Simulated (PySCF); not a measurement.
One of the candidates below gave these computed data.

All candidates are C4H9ClSi.

* Polarisability: 83.7 au [CAM-B3LYP/def2-SVPD]
* Dipole: 2.27 D [CAM-B3LYP/def2-SVPD]
* UV, strongest line: among the 6 lowest singlet transitions: S6 at 8.31 eV (149 nm, f = 0.048) [TDDFT CAM-B3LYP/def2-SVPD]
* Rotational structure: rotational constants A, B, C: 4.216, 1.523, 1.357 GHz [PBE0-D3(BJ)/def2-SVP]
* UV, first state: lowest singlet excitation: 7.29 eV (170 nm, f = 0.002) [TDDFT CAM-B3LYP/def2-SVPD]

The electronic properties come from PySCF, for the isolated species, density fitting. Levels stand in brackets. Isolated species at its PBE0-D3(BJ)/def2-SVP geometry (one conformer only).

Question: Which candidate is it?
A. `Cl[SiH]1CCCC1`
B. `[SiH3][C@H]1C[C@H](Cl)C1`
C. `C=C(C[SiH3])CCl`

Answer: A. It is `Cl[SiH]1CCCC1`. Numbering: `[Cl:1][SiH:2]1[CH2:3][CH2:4][CH2:5][CH2:6]1`. Its formula, C4H9ClSi, gives 1 degree of unsaturation: 1 ring and 0 π bonds in the structure found. The optimised geometry has point group C1 and is an asymmetric top.

The others, at the same levels:
- `[SiH3][C@H]1C[C@H](Cl)C1` fails: its computed static isotropic polarisability is 87.6 au (against 83.7 au), rotational constant A is 6.998 GHz (against 4.216 GHz) and smallest rotational constant is 0.991 GHz (against 1.357 GHz).
- `C=C(C[SiH3])CCl` fails: its computed lowest singlet excitation is 6.49 eV (191 nm, f = 0.320) (against 7.29 eV), static isotropic polarisability is 92.0 au (against 83.7 au) and rotational constant A is 3.232 GHz (against 4.216 GHz).

Each candidate is one conformer, not necessarily the lowest. Dipoles, sizes and rotational constants follow the conformer. The torsions of the flexible species, by atom-mapped SMILES:
- `[CH2:1]=[C:2]([CH2:3][SiH3:4])[CH2:5][Cl:6]`: C1–C2–C3–Si4 -96°, C1–C2–C5–Cl6 -121°

The conformers of `Cl[SiH]1CCCC1` aren't listed.

Wall-clock times with 15 atoms in the input: TDDFT CAM-B3LYP/def2-SVPD (3 runs), 49 to 99 s each; PBE0-D3(BJ)/def2-SVP geometry optimisation (3 runs), 70 s to 4.4 min each. They ran on one thread (processor not recorded). The times give a sense of scale, and aren't a controlled comparison.
